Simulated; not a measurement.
## A relaxation, step by step

CH₇BFN, singlet, PBE0-D4/def2-TZVP. Settings:

```yaml
hamiltonian: {xc: pbe0, dispersion: d4}
relax: {f_tol: 0.005, max_steps: 200}
```

Start, a step off a saddle point along its unstable mode:

```xyz
11
angstrom
B -0.5478 1.1039 -0.1537
N -0.1934 -0.0861 0.4888
C -0.1198 -1.3537 -0.2075
H -0.8578 2.0752 0.4888
H -0.4916 1.1727 -1.3571
H 1.3077 0.8615 0.3611
F 1.6302 1.4558 0.1181
H -0.4110 -0.1756 1.4707
H 0.3562 -1.2121 -1.1804
H 0.4563 -2.1041 0.3419
H -1.1290 -1.7375 -0.3706
```

```csv
step,energy less the last (meV),largest force component (eV/Å)
1,2754.1,23.179
2,258.1,0.533
3,164.4,0.669
4,122.6,1.189
5,79.5,1.211
6,37.0,0.420
7,22.6,0.865
8,22.5,1.024
9,20.4,0.531
10 (rejected trial),41.2,0.798
11,6.2,0.183
12,0.8,0.097
13 (rejected trial),1.1,0.119
14,0.0,0.011
15,0.0,0.004
```

Step 2, positions (Å) and forces (eV/Å):

| atom | x | y | z | Fx | Fy | Fz |
| --- | --- | --- | --- | --- | --- | --- |
| B1 | -0.544 | 1.119 | -0.154 | -0.533 | 0.246 | -0.207 |
| N2 | -0.255 | -0.099 | 0.486 | -0.022 | 0.046 | 0.028 |
| C3 | -0.140 | -1.366 | -0.211 | 0.012 | -0.126 | -0.046 |
| H4 | -0.881 | 2.067 | 0.496 | 0.066 | -0.129 | 0.020 |
| H5 | -0.522 | 1.163 | -1.353 | 0.011 | -0.064 | 0.138 |
| H6 | 1.336 | 0.806 | 0.397 | 0.060 | 0.049 | -0.004 |
| F7 | 1.770 | 1.580 | 0.081 | 0.474 | 0.054 | 0.055 |
| H8 | -0.436 | -0.181 | 1.475 | -0.005 | -0.028 | -0.011 |
| H9 | 0.347 | -1.209 | -1.176 | -0.065 | 0.026 | 0.040 |
| H10 | 0.455 | -2.091 | 0.350 | -0.029 | 0.088 | 0.031 |
| H11 | -1.131 | -1.788 | -0.390 | 0.030 | -0.161 | -0.043 |

Step 4, positions (Å) and forces (eV/Å):

```csv
atom,x,y,z,Fx,Fy,Fz
B1,-0.689,1.126,-0.182,0.153,-0.066,0.080
N2,-0.326,-0.072,0.455,-0.134,0.140,-0.136
C3,-0.135,-1.349,-0.216,0.021,-0.067,0.002
H4,-0.961,2.072,0.494,-0.082,-0.039,-0.003
H5,-0.629,1.173,-1.374,-0.094,-0.019,-0.003
H6,1.357,0.822,0.381,1.189,1.015,-0.323
F7,2.094,1.429,0.189,-1.112,-1.084,0.366
H8,-0.464,-0.152,1.453,0.027,0.016,-0.003
H9,0.296,-1.175,-1.202,-0.024,0.002,0.013
H10,0.542,-1.996,0.348,-0.011,0.081,-0.026
H11,-1.086,-1.878,-0.345,0.068,0.021,0.033
```

Step 6, positions (Å) and forces (eV/Å):

| atom | x | y | z | Fx | Fy | Fz |
| --- | --- | --- | --- | --- | --- | --- |
| B1 | -0.801 | 1.149 | -0.222 | 0.159 | 0.049 | 0.019 |
| N2 | -0.349 | -0.006 | 0.420 | -0.061 | -0.064 | 0.041 |
| C3 | -0.091 | -1.286 | -0.221 | -0.098 | -0.071 | -0.022 |
| H4 | -1.118 | 2.082 | 0.451 | -0.052 | 0.012 | -0.005 |
| H5 | -0.791 | 1.174 | -1.415 | -0.054 | 0.010 | -0.044 |
| H6 | 1.414 | 0.704 | 0.431 | 0.403 | 0.327 | -0.133 |
| F7 | 2.265 | 1.106 | 0.321 | -0.420 | -0.309 | 0.114 |
| H8 | -0.454 | -0.071 | 1.423 | 0.009 | 0.002 | 0.017 |
| H9 | 0.231 | -1.114 | -1.248 | -0.004 | 0.005 | 0.023 |
| H10 | 0.693 | -1.837 | 0.303 | -0.008 | 0.026 | -0.031 |
| H11 | -0.998 | -1.903 | -0.243 | 0.125 | 0.013 | 0.021 |

Last step (15):

B1  (-0.844, 1.176, -0.268)
N2  (-0.387, 0.030, 0.382)
C3  (-0.068, -1.245, -0.240)
H4  (-1.169, 2.115, 0.396)
H5  (-0.865, 1.187, -1.463)
H6  (1.406, 0.689, 0.460)
F7  (2.331, 0.784, 0.574)
H8  (-0.447, -0.015, 1.390)
H9  (-0.018, -1.106, -1.319)
H10  (0.896, -1.623, 0.107)
H11  (-0.835, -1.992, -0.019)
(Å)

The run took about 54 s on 4 CPU threads of an Intel Xeon (shared host).
